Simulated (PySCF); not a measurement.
**Finite-field polarisability of Ra (radium, neutral)**

[Rn] 7s2, closed-shell 1S. All numbers are calculated (PySCF 2.14, the spin-free X2C one-electron Hamiltonian (Gaussian nucleus), in ANO-RCC-VTZP (9s8p5d3f2g, 97 functions)). Frozen: [Xe] 4f14 5d10. Energy changes in a uniform field (μhartree):

```
axis   F (au)        HF       MP2      CCSD   CCSD(T)
   x  0.00083   -99.495   -74.279   -89.610   -88.238
   x  0.00166  -397.856  -297.119  -358.247  -352.769
```

Question: Derive α along x at CCSD(T) from the two fields.

Answer: With ΔE = −αF²/2 − γF⁴/24, α = −(16 ΔE(F) − ΔE(2F))/(6F²) = 256.2 bohr³.

Question: And the mean polarisability at each level?

Answer: HF 288.9, MP2 215.6, CCSD 260.2, CCSD(T) 256.2 bohr³. Reference: 246 ± 4 bohr³ (recommended; Schwerdtfeger and Nagle, table of static dipole polarizabilities (2023 update)).

The basis has no added diffuse functions, which lowers α.
